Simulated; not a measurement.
CH, charge +1, singlet, geometry from GFN2-xTB (a state made from the parent by changing its charge); the program with PBE/def2-TZVP.

The program was given this input:
Input:
```yaml
crystal:
  periodic: [false, false, false]
  atoms:
    - {symbol: C, position_ang: [-0.00000000, -0.00000000, -0.17147693]}
    - {symbol: H, position_ang: [0.00000000, 0.00000000, 1.02886157]}
basis:
  gaussian:
    orbitals: def2-TZVP
hamiltonian:
  xc: pbe
total_charge: 1
```

The log (banner, timings and long lists left out):

```
Functional definition: PBE
224 factors; their error is unknown
mean field evaluation 1: about -1033.8956 eV, gradient 1.7e1 eV
mean field evaluation 2: about -1034.2220 eV, gradient 1.3e1 eV
mean field evaluation 4: about -1034.7266 eV, gradient 9.8e-2 eV
mean field evaluation 8: about -1034.7089 eV, gradient 6.5e-3 eV
mean field -1034.70892786 eV, -38.0248517478 hartree, gradient 2.3e-6 eV, S^2 0.000000; 0 other end points of the search recorded, 0 dependent functions left out
reference -1034.70895158 eV, -38.0248526195 hartree; 3, 3 occupied and 34, 34 virtual orbitals, 224 factors
Total energy: -1034.70895158 eV, -38.0248526195 hartree
```
